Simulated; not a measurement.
Question: Valence configurations of Am (all share [Rn]). All-electron calculation, scalar-relativistic Kohn-Sham, BLYP, spin-polarised, spherical densities, finite nucleus; open shells are filled with parallel spins first (spin-orbit coupling, left out, can overturn this in heavy ions); Fermi nuclear charge, rms radius 5.9048 fm. Program: a radial shooting solver on a logarithmic mesh with Libxc functionals. Order these by energy: 5f6 6d1 7s2; 5f7 7s1 7p1; 5f6.5 7s2 7p0.5; 5f7 6d1 7s1; 5f4 6d3 7s2; 5f6 7s2 7p1; 5f7 7s2; 5f5 6d2 7s2; 5f6.5 6d0.5 7s2.

Answer: From the lowest, in eV above it: 5f7 7s2 0.000; 5f6.5 6d0.5 7s2 1.369; 5f6.5 7s2 7p0.5 1.877; 5f7 6d1 7s1 1.987; 5f7 7s1 7p1 2.508; 5f6 6d1 7s2 3.361; 5f6 7s2 7p1 5.032; 5f5 6d2 7s2 9.280; 5f4 6d3 7s2 17.874. NIST lists [Rn] 5f7 7s2 as the ground configuration; this level of theory agrees among the configurations tried. The energies are those of spherical high-spin densities, not of single terms. No valid solution was reached for [Rn] 5f8 7s1.

Cost: 10 timed runs behind this (1 unconverged or failed) lasted 0.44 to 4.4 s of wall time each (median 0.48 s), on one thread (processor not recorded).
